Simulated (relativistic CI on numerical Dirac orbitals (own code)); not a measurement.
## Calculated levels, Bh LXXXI

Method of calculation: Dirac-Coulomb-Breit CI, separate exchange-only KLI orbitals for each configuration, model QED, unscaled Slater integrals (own radial code, finite nucleus).

Configurations in the expansion (outside the closed core [Ne]): 3s2 3p6 3d9, 3s2 3p5 3d10, 3s 3p6 3d10, 3s2 3p6 3d8 4s, 3s2 3p6 3d8 4p, 3s2 3p6 3d8 4d, 3s2 3p4 3d10 4s, 3s2 3p5 3d9 4s, 3s2 3p6 3d8 4f, 3s2 3p4 3d10 4p, 3s2 3p6 3d7 4s2, 3s2 3p5 3d9 4p, 3s2 3p4 3d10 4d, 3s2 3p6 3d7 4s 4p, 3s 3p5 3d10 4s, 3s2 3p5 3d9 4d, 3s2 3p6 3d7 4s 4d, 3s2 3p6 3d8 5s, 3s2 3p6 3d7 4p2, 3s2 3p5 3d8 4s2, 3s2 3p5 3d9 4f, 3s 3p5 3d10 4p, 3s2 3p6 3d8 5p, 3s 3p6 3d9 4s, 3s2 3p6 3d7 4p 4d, 3s2 3p6 3d8 5d, 3s2 3p5 3d8 4s 4p, 3s 3p5 3d10 4d, 3s2 3p6 3d8 5f, 3s2 3p6 3d8 5g, 3s2 3p6 3d7 4d2, 3s2 3p5 3d8 4s 4d, 3s 3p6 3d9 4p, 3p6 3d10 4s, 3s2 3p5 3d8 4p2, 3s2 3p4 3d9 4s2. Levels of other configurations are missing.

The lowest level is 3s2 3p6 3d9 2D_5/2, with 100 % of that term; Hund's rules for 3s2 3p6 3d9 give 2D with J = 5/2, in agreement.

```tsv
No.	Configuration	Term	J	E (Ry)	%	Landé g	jj configuration (%)
1	3s2 3p6 3d9	2D	5/2	0.000	100	1.174	3d5/2^5 (100)
2	3s2 3p6 3d9	2D	3/2	28.334	100	0.771	3d3/2^3 3d5/2^6 (100)
3	3s2 3p5 3d10	2P°	3/2	75.146	100	1.305	3p3/2^3 (100)
4	3s2 3p5 3d10	2P°	1/2	230.173	100	0.622	3p1/2 3p3/2^4 (100)
5	3s 3p6 3d10	2S	1/2	262.814	100	1.959	3s (100)
6	3d8(3F) 4s	4F	9/2	273.617	82	1.269	3d5/2^4 4s (100)
7	3d8(3F) 4s	2F	7/2	274.024	61	1.090	3d5/2^4 4s (100)
8	3d8(1D) 4s	2D	5/2	274.844	48	1.333	3d5/2^4 4s (100)
9	3d8(1D) 4s	2D	3/2	275.061	49	1.003	3d5/2^4 4s (100)
10	3d8(1S) 4s	2S	1/2	277.519	57	1.991	3d5/2^4 4s (100)
11	3d8(3F) 4p	4D°	7/2	287.397	44	1.241	3d5/2^4 4p1/2 (100)
12	3d8(3F) 4p	2G°	9/2	287.541	41	1.120	3d5/2^4 4p1/2 (100)
13	3d8(1D) 4p	2P°	3/2	288.562	30	1.271	3d5/2^4 4p1/2 (100)
14	3d8(1D) 4p	2F°	5/2	288.641	39	1.065	3d5/2^4 4p1/2 (100)
15	3d8(1S) 4p	2P°	1/2	291.198	66	0.645	3d5/2^4 4p1/2 (100)
16	3d8(3F) 4s	4F	7/2	301.963	76	1.189	3d3/2^3 3d5/2^5 4s (100)
17	3d8(3F) 4s	4F	5/2	302.094	63	0.946	3d3/2^3 3d5/2^5 4s (100)
18	3d8(3P) 4s	4P	5/2	303.145	49	1.284	3d3/2^3 3d5/2^5 4s (100)
19	3d8(3P) 4s	4P	3/2	303.268	28	1.073	3d3/2^3 3d5/2^5 4s (100)
20	3d8(1G) 4s	2G	9/2	303.561	82	1.124	3d3/2^3 3d5/2^5 4s (100)
21	3d8(1G) 4s	2G	7/2	303.691	82	0.910	3d3/2^3 3d5/2^5 4s (100)
22	3d8(3P) 4s	4P	3/2	303.876	64	1.540	3d3/2^3 3d5/2^5 4s (100)
23	3d8(3P) 4s	2P	1/2	304.143	67	1.309	3d3/2^3 3d5/2^5 4s (100)
24	3d8(3F) 4p	4G°	7/2	315.692	54	0.994	3d3/2^3 3d5/2^5 4p1/2 (100)
25	3d8(3F) 4p	4F°	5/2	315.835	38	1.092	3d3/2^3 3d5/2^5 4p1/2 (100)
26	3s2 3p6 3d8 4p	2D°	3/2	316.863	26	1.175	3d3/2^3 3d5/2^5 4p1/2 (100)
27	3d8(3P) 4p	2D°	5/2	317.042	29	1.063	3d3/2^3 3d5/2^5 4p1/2 (100)
28	3d8(1G) 4p	2H°	9/2	317.226	61	0.975	3d3/2^3 3d5/2^5 4p1/2 (100)
29	3d8(3P) 4p	4P°	1/2	317.446	51	1.762	3d3/2^3 3d5/2^5 4p1/2 (100)
30	3d8(1G) 4p	2F°	7/2	317.601	53	1.064	3d3/2^3 3d5/2^5 4p1/2 (100)
31	3d8(3P) 4p	4D°	3/2	317.916	42	1.259	3d3/2^3 3d5/2^5 4p1/2 (100)
32	3d8(3F) 4s	4F	3/2	331.017	65	0.542	3d3/2^2 3d5/2^6 4s (100)
33	3d8(3F) 4s	2F	5/2	331.177	37	1.018	3d3/2^2 3d5/2^6 4s (100)
34	3d8(1S) 4s	2S	1/2	334.091	43	1.971	3d3/2^2 3d5/2^6 4s (100)
35	3d8(3F) 4p	4G°	11/2	344.041	82	1.218	3d5/2^4 4p3/2 (100)
36	3d8(3F) 4p	2D°	5/2	344.055	52	1.126	3d5/2^4 4p3/2 (91)
37	3d8(3F) 4p	4F°	9/2	344.110	48	1.220	3d5/2^4 4p3/2 (85)
38	3d8(3F) 4p	2F°	7/2	344.165	49	1.192	3d5/2^4 4p3/2 (92)
39	3d8(3F) 4p	4G°	5/2	344.701	47	0.753	3d3/2^2 3d5/2^6 4p1/2 (100)
40	3d8(1D) 4p	2D°	5/2	344.826	47	1.235	3d5/2^4 4p3/2 (85)
41	3d8(3F) 4p	2D°	3/2	345.357	49	0.817	3d3/2^2 3d5/2^6 4p1/2 (97)
42	3d8(1D) 4p	2P°	1/2	345.415	57	0.990	3d5/2^4 4p3/2 (94)
43	3d8(1D) 4p	2P°	3/2	345.440	52	1.174	3d5/2^4 4p3/2 (85)
44	3d8(1D) 4p	2F°	7/2	345.589	46	1.225	3d5/2^4 4p3/2 (97)
45	3s2 3p5 3d9 4s	4F°	9/2	346.721	85	1.292	3p3/2^3 3d5/2^5 4s (85)
46	3s2 3p5 3d9 4s	2F°	7/2	347.122	69	1.144	3p3/2^3 3d5/2^5 4s (95)
47	3d8(1S) 4p	2P°	3/2	347.750	40	1.264	3d5/2^4 4p3/2 (68)
48	3d8(1S) 4p	2P°	1/2	347.952	55	0.644	3d3/2^2 3d5/2^6 4p1/2 (100)
49	3s2 3p5 3d9 4s	2D°	5/2	348.355	42	1.319	3p3/2^3 3d5/2^5 4s (84)
50	3s2 3p5 3d9 4s	2D°	3/2	348.549	34	1.098	3p3/2^3 3d5/2^5 4s (65)
51	3s2 3p5 3d9 4s	4D°	7/2	349.977	69	1.320	3p3/2^3 3d5/2^5 4s (93)
52	3s2 3p5 3d9 4s	2D°	5/2	350.590	53	1.113	3p3/2^3 3d5/2^5 4s (92)
53	3s2 3p5 3d9 4s	2P°	1/2	351.494	75	0.816	3p3/2^3 3d5/2^5 4s (94)
54	3s2 3p5 3d9 4s	2P°	3/2	351.562	59	1.376	3p3/2^3 3d5/2^5 4s (91)
55	3s2 3p5 3d9 4p	4D	7/2	359.872	47	1.275	3p3/2^3 3d5/2^5 4p1/2 (88)
56	3s2 3p5 3d9 4p	2G	9/2	360.148	41	1.155	3p3/2^3 3d5/2^5 4p1/2 (92)
57	3s2 3p5 3d9 4p	2F	5/2	360.533	16	1.205	3p3/2^3 3d5/2^5 4p1/2 (55)
58	3s2 3p5 3d9 4p	2D	3/2	360.929	24	1.215	3p3/2^3 3d5/2^5 4p1/2 (81)
59	3s2 3p5 3d9 4p	2D	5/2	361.133	22	1.188	3p3/2^3 3d5/2^5 4p1/2 (68)
60	3s2 3p5 3d9 4p	2F	7/2	361.981	19	1.174	3p3/2^3 3d5/2^5 4p1/2 (52)
61	3d8(3F) 4d	2H	11/2	362.746	46	1.071	3d5/2^4 4d3/2 (100)
62	3d8(1D) 4d	2P	1/2	363.219	20	1.400	3d5/2^4 4d3/2 (56)
63	3s2 3p5 3d9 4p	2D	3/2	363.282	26	1.045	3p3/2^3 3d5/2^5 4p1/2 (59)
64	3d8(3F) 4d	2G	9/2	363.413	29	1.117	3d5/2^4 4d3/2 (91)
65	3d8(1D) 4d	2G	7/2	364.220	36	1.045	3d5/2^4 4d3/2 (98)
66	3d8(1D) 4d	2F	5/2	364.585	35	1.041	3d5/2^4 4d3/2 (81)
67	3s2 3p5 3d9 4p	2F	7/2	364.828	22	1.135	3p3/2^3 3d5/2^5 4p1/2 (57)
68	3s2 3p5 3d9 4p	4P	5/2	365.217	20	1.322	3p3/2^3 3d5/2^5 4p1/2 (58)
69	3d8(1D) 4d	2D	3/2	365.527	24	1.014	3d5/2^4 4d3/2 (60)
70	3s2 3p5 3d9 4p	2P	1/2	366.075	24	1.383	3p3/2^3 3d5/2^5 4p1/2 (56)
```

Energies count from the lowest computed level; ° marks odd parity. Percentages are summed over parent terms; the parents shown are those of the largest component, closed shells are left out there. Filled j subshells are mostly left out of the jj labels.

The mean weight of the leading LS term, summed over parents, in these 70 levels is 51 %, and that of the leading jj configuration (from the same eigenvectors) 91 %, so jj coupling describes them better and the LS labels are nominal.

At this charge energies of transitions that change n are usually good to better than 1 %, and those within a shell (Δn = 0) to a few per cent.

LS names give the leading component of a level, which can be under half, so a name can repeat, a term be missing and a line seem to break the LS rules.

The calculation behind this needed 4 s of wall time on one thread (processor not recorded).
